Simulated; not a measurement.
Values are calculated unless marked as measured or tabulated.
Species: He+. Configuration: 1s1.

Level of theory: non-relativistic Kohn-Sham, exchange-only LDA, spin-polarised, spherical densities, point nucleus; open shells are filled with parallel spins first (a radial shooting solver on a logarithmic mesh with Libxc functionals).

Energy parts (eV):
| part | energy |
|---|---|
| total | -52.044 |
| kinetic | 52.044 |
| electron-nucleus | -106.425 |
| Hartree | 16.526 |
| exchange | -14.189 |

Orbitals (lengths in bohr, moments of r in powers of bohr; r(max) is where P^2 peaks; r(90%) holds 90 % of the orbital's charge):
orbital	occ.	eigenvalue (eV)	r(max)	r(90%)	<1/r>
1s up	1	-40.2481	0.5062	1.38	1.956

The highest occupied level is 1s up at -40.248 eV. Virial ratio -V/T = 2.00000. The density falls to 0.001 e/bohr^3 at r = 2.01 bohr.

Run time: the calculation behind this needed 0.04 s (wall time) on one thread (processor not recorded).
